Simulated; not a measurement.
Reactions of GaH₅P₂ (`P[PH][GaH2]`).

Gas-phase electronic energies from the program, PBE0-D4/def2-TZVP geometries. CCSD(T)/CBS adds triple-zeta CCSD(T) − MP2 to the extrapolated MP2 energy (def2 sets, frozen cores). This one scheme is used for every species. DFT in def2-TZVPP. def2 core potentials past Kr. For Ga, I outer-core shells are correlated without core-valence functions, which leaves a few kJ/mol of doubt a bond. Scalar relativity is left out up to krypton. One conformer a species, not always the lowest.

```
                                                   reaction  PBE-D4 (kJ/mol)  r2SCAN-D4 (kJ/mol)  CCSD(T)/CBS(def2) (kJ/mol)
     `P[PH][GaH2]` + `N[SiH3]` → `[SiH3]NP` + `[PH2][GaH2]`               31                  28                          22
      `P[PH][GaH2]` + `C[SiH2]N` → `C[SiH](N)[GaH2]` + `PP`               43                  51                          49
`P[PH][GaH2]` + `C1C[SiH2]1` → `P[SiH]1CC1` + `[PH2][GaH2]`              -22                 -22                         -22
         `P[PH][GaH2]` + `N=C=O` → `O=C=NP` + `[PH2][GaH2]`               26                  22                          18
        `P[PH][GaH2]` + `NB1CS1` → `[GaH2][NH]B1CS1` + `PP`               11                   6                          -4
                `P[PH][GaH2]` + `BN` → `B[NH][GaH2]` + `PP`               25                  20                          10
                  `P[PH][GaH2]` + H₂O → `[OH][GaH2]` + `PP`               -8                 -15                         -13
                    `P[PH][GaH2]` + HI → `[GaH2][I]` + `PP`              -80                 -86                         -89
             `P[PH][GaH2]` + `PBS` → `PBSP` + `[PH2][GaH2]`                5                   5                           3
`P[PH][GaH2]` + `[NH2][ZnH]` → `P[NH][ZnH]` + `[PH2][GaH2]`               30                  25                          21
```

Largest T1 diagnostic: 0.018, for `N=C=O`.

Wall times of runs on species here (2 to 12 atoms): PBE-D4/def2-TZVPP single point (23 runs), 0.25 to 6 s each on 2 to 4 threads; r2SCAN-D4/def2-TZVPP single point (23 runs), 0.45 to 8.5 s each on 2 to 4 threads; PBE0-D4/def2-TZVP relaxation (23 runs), 0.8 to 72 s each on 2 to 4 threads, plus one NVIDIA H100 GPU for one of the runs; PBE0-D4/def2-TZVP vibrational analysis (23 runs), 0.8 s to 3.8 min each on 2 to 4 threads, plus one NVIDIA H100 GPU for one of the runs. They ran on various AMD EPYC, Arm Neoverse and Intel Xeon processors (where recorded). Some hosts and some GPUs were shared, and the program was a development build.
